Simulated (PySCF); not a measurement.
**Computed vibrations of Ce(OCH3)3**

Ce(OCH3)3 (singlet in the valence; each metal's 4f electrons, 1 of them, lie in its core potential, out of spins and levels). PySCF 2.14.0, RKS PBE, Ce lcecp-1-SVP with ECP47, O def2-SVP, C def2-SVP, H def2-SVP; non-relativistic Hamiltonian with scalar-relativistic core potentials where named; density fitting; no spin-orbit coupling. Central differences of gradients.

```xyz
16

Ce    0.0000    0.0000    0.0000
O     2.1756    0.0039    0.0000
C     3.5670   -0.0018    0.0000
H     3.9895    0.5181   -0.8950
H     3.9895    0.5181    0.8950
H     3.9900   -1.0369    0.0000
O    -1.0912    1.8821    0.0000
C    -1.7819    3.0900    0.0000
H    -2.4434    3.1960   -0.8950
H    -2.4434    3.1960    0.8950
H    -1.0970    3.9739    0.0000
O    -1.0844   -1.8861    0.0000
C    -1.7850   -3.0882    0.0000
H    -1.5461   -3.7141   -0.8950
H    -1.5461   -3.7141    0.8950
H    -2.8930   -2.9370    0.0000
```

Run from Python with OMP_NUM_THREADS=4. Where DIIS fails, smearing, a level shift and second-order steps follow.
It took 4.1 min on 4 threads of Intel(R) Xeon(R) Platinum 8375C CPU @ 2.90GHz (Ice Lake) (shared host).

**Question.** What are the harmonic wavenumbers and infrared intensities?

**Answer.** Modes are labelled in C3h; negative numbers are unstable modes, those under 60 cm⁻¹ near the noise; a finer grid moves soft modes by up to 10 cm⁻¹.
| cm⁻¹ | km/mol | symmetry |
| --- | --- | --- |
| -57 | – | a'' |
| -57 | – | e'' |
| -57 | – | e'' |
| -32 | – | a'' |
| 42 | 0.2 | e' |
| 42 | 0.2 | e' |
| 80 | 0.0 | a' |
| 147 | 0.0 | e'' |
| 147 | 0.0 | e'' |
| 147 | 26.1 | e' |
| 147 | 26.1 | e' |
| 181 | 103.8 | a'' |
| 390 | 0.0 | a' |
| 404 | 153.6 | e' |
| 404 | 153.6 | e' |
| 1134 | 0.0 | a' |
| 1135 | 0.0 | e'' |
| 1135 | 0.0 | e'' |
| 1135 | 2.3 | a'' |
| 1135 | 30.2 | e' |
| 1135 | 30.2 | e' |
| 1149 | 661.9 | e' |
| 1149 | 661.9 | e' |
| 1182 | 0.0 | a' |
| 1413 | 6.2 | e' |
| 1413 | 6.2 | e' |
| 1414 | 0.0 | a' |
| 1418 | 1.9 | a'' |
| 1418 | 0.0 | e'' |
| 1418 | 0.0 | e'' |
| 1420 | 78.6 | e' |
| 1420 | 78.6 | e' |
| 1426 | 0.0 | a' |
| 2871 | 336.2 | e' |
| 2871 | 336.2 | e' |
| 2876 | 0.0 | a' |
| 2936 | 0.0 | a' |
| 2936 | 96.0 | e' |
| 2936 | 96.0 | e' |
| 2938 | 0.0 | e'' |
| 2938 | 0.0 | e'' |
| 2939 | 181.2 | a'' |

**Question.** Is this a minimum?

**Answer.** Probably not: 4 unstable, though so soft as to be near the noise; the lowest moves the atoms so:
```
Ce   0.00  0.00  0.01
O    0.00  0.00  0.00
C    0.00  0.00 -0.02
H   -0.01  0.29  0.15
H    0.01 -0.29  0.15
H    0.00  0.00 -0.35
O    0.00  0.00  0.00
C    0.00  0.00 -0.02
H   -0.25 -0.15  0.15
H    0.25  0.15  0.15
H    0.00  0.00 -0.35
O    0.00  0.00  0.00
C    0.00  0.00 -0.02
H    0.25 -0.14  0.15
H   -0.25  0.14  0.15
H    0.00  0.00 -0.35
```

An lcecp potential fixes the number of 4f electrons, so in runs with it no electron can move into or out of that shell.
